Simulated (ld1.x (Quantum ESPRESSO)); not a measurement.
**Pseudopotential generation for radon: PAW, PBE, scalar-relativistic.**

ld1.x (Quantum ESPRESSO) 7.5 input, shortened:

```
&input
   title='Rn', zed=86., rel=1, dft='PBE', iswitch=3,
   config='[Xe] 4f14 5d10 6s2 6p6'
 /
 &inputp
   pseudotype=3, lpaw=.true., tm=.true., lloc=-2, rcloc=1.45,
   nlcc=.true., new_core_ps=.true.,
   which_augfun='BESSEL', rmatch_augfun=1.15
 /
6
6S  1  0   2.00   0.00  1.30  1.75  0.0
6S  1  0   0.00   0.95  1.30  1.75  0.0
6P  2  1   6.00   0.00  1.60  2.20  0.0
6P  2  1   0.00  -0.25  1.60  2.20  0.0
5D  3  2  10.00   0.00  1.25  1.65  0.0
5D  3  2   0.00  -1.60  1.25  1.65  0.0
 &test
   configts(1)='5d10 6s2 6p6'
 /
```

(1) Estimate the cutoffs (Ry, on a coarse ladder) from which the occupation-weighted sum of valence levels, in a spherical-Bessel basis at the reference potential, stays within 10 and 1 mRy of its value at 400 Ry.

(2) Does the potential have ghost states?

(3) Is the overlap operator S = 1 + Σ q|β⟩⟨β| positive definite (Bessel basis up to 400 Ry)?

(4) Which valence shell sets the plane-wave cutoff?

(5) Tests: 5d10 6s2 6p5; 5d10 6s2 6p4; 5d10 6s2 6p3; 5d10 6s1 6p6; 5d10 6s2 6p5.5; 5d10 6s2 6p2; 5d9 6s2 6p6. Which has the largest error in its energy relative to the reference configuration, and how large is it?

## Answers

(1) 55 Ry and 90 Ry.

(2) No extra level below or beside the all-electron valence levels (s, p, d, f tested).

(3) Yes: its lowest eigenvalue is 0.26 (d channel).

(4) 5d: its level needs 55 Ry to come within 1 mRy, against 18 Ry for 6s.

(5) 5d9 6s2 6p6, with +135 meV (all-electron minus pseudo) on +53.26 eV.

Timing: the run behind this took 3 s on one thread (processor not recorded).
